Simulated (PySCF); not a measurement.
**How the electrostatic solvation energy scales with the dielectric constant**

System: HBiF$_{2}$, singlet, at a GFN2-xTB geometry (such geometries of metal compounds can be far from the true shape) (core potentials on Bi). Level: PySCF with M062X/def2-SVP. Sums are taken with unrounded values, so a last digit can differ.

IEF-PCM at a fixed geometry gives E(solvent) - E(gas) = -13.28 kcal/mol in water (ε = 78.3553). Other solvents: dimethylsulfoxide (ε = 46.826), toluene (ε = 2.3741).

Task: Estimate the other solvents by scaling with f(ε) = (ε - 1)/(2ε + 1) (Onsager, for a dipole).

Result: f = 0.4905 for water; each estimate is -13.28 × f(ε)/0.4905.
| solvent | f(ε) | estimate (kcal/mol) | IEF-PCM run (kcal/mol) |
|---|---|---|---|
| dimethylsulfoxide | 0.4842 | -13.11 | -13.10 |
| toluene | 0.2390 | -6.47 | -6.20 |
The scaling leaves out higher multipoles, the cavity's shape and the solute's polarisation. Cavity and dispersion terms are in neither column.
